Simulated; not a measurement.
Cm, configuration [Rn] 5f(up 5, down 2) 6d(up 0.5, down 0.5) 7s2 (fractional occupations, a model configuration).

Method: scalar-relativistic Kohn-Sham, PBE, spin-polarised, spherical densities, finite nucleus; Fermi nuclear charge, rms radius 5.8153 fm; computed with a radial shooting solver on a logarithmic mesh with Libxc functionals.

Energy parts (hartree):
| part | energy |
|---|---|
| total | -31199.2846 |
| kinetic | 37332.7814 |
| electron-nucleus | -79553.1732 |
| Hartree | 11530.8127 |
| exchange-correlation | -509.7055 |

Orbitals (lengths in bohr, moments of r in powers of bohr; r(max) is where P^2 peaks):
| orbital | occ. | eigenvalue (hartree) | r(max) | <r^2> |
|---|---|---|---|---|
| 1s down | 1 | -4729.725 | 0.007511 | 0.0002317 |
| 1s up | 1 | -4729.725 | 0.007511 | 0.0002317 |
| 2s up | 1 | -899.2457 | 0.04519 | 0.003441 |
| 2s down | 1 | -899.2454 | 0.04519 | 0.003441 |
| 2p up | 3 | -735.9394 | 0.03909 | 0.003149 |
| 2p down | 3 | -735.9390 | 0.03909 | 0.003149 |
| 3s up | 1 | -230.2815 | 0.1283 | 0.02205 |
| 3s down | 1 | -230.2684 | 0.1282 | 0.02205 |
| 3p up | 3 | -185.3875 | 0.1321 | 0.02404 |
| 3p down | 3 | -185.3737 | 0.1321 | 0.02404 |
| 3d up | 5 | -148.8486 | 0.1082 | 0.02010 |
| 3d down | 5 | -148.8378 | 0.1082 | 0.02010 |
| 4s up | 1 | -60.23464 | 0.2849 | 0.1008 |
| 4s down | 1 | -60.22626 | 0.2849 | 0.1008 |
| 4p up | 3 | -45.58713 | 0.3065 | 0.1189 |
| 4p down | 3 | -45.58023 | 0.3065 | 0.1189 |
| 4d up | 5 | -31.69107 | 0.3092 | 0.1291 |
| 4d down | 5 | -31.68338 | 0.3092 | 0.1290 |
| 4f up | 7 | -17.28961 | 0.2663 | 0.1250 |
| 4f down | 7 | -17.27715 | 0.2663 | 0.1249 |
| 5s up | 1 | -13.74121 | 0.5856 | 0.4209 |
| 5s down | 1 | -13.69992 | 0.5851 | 0.4199 |
| 5p up | 3 | -9.12002 | 0.6526 | 0.5384 |
| 5p down | 3 | -9.06619 | 0.6519 | 0.5369 |
| 5d up | 5 | -4.47808 | 0.7317 | 0.7352 |
| 5d down | 5 | -4.41326 | 0.7305 | 0.7334 |
| 6s up | 1 | -2.08140 | 1.231 | 2.012 |
| 6s down | 1 | -2.02064 | 1.234 | 2.033 |
| 6p up | 3 | -0.97440 | 1.479 | 3.159 |
| 6p down | 3 | -0.93084 | 1.487 | 3.228 |
| 5f up | 5 | -0.27937 | 0.9172 | 1.833 |
| 5f down | 2 | -0.21591 | 0.9166 | 1.935 |
| 7s up | 1 | -0.16884 | 3.225 | 16.40 |
| 7s down | 1 | -0.16317 | 3.279 | 16.97 |
| 6d up | 0.5 | -0.08032 | 2.218 | 11.94 |
| 6d down | 0.5 | -0.06771 | 2.287 | 13.43 |

The highest occupied level is 6d down at -1.842 eV. The electron density at the nucleus is 9.651e+06 e/bohr^3 (large components only). Summed over all electrons, <r^2> = 98.07 bohr^2, which gives a Langevin (diamagnetic) susceptibility term of -77.7 x 10^-6 cm^3/mol.

Run time: the run behind this took 0.35 s on one thread (processor not recorded).
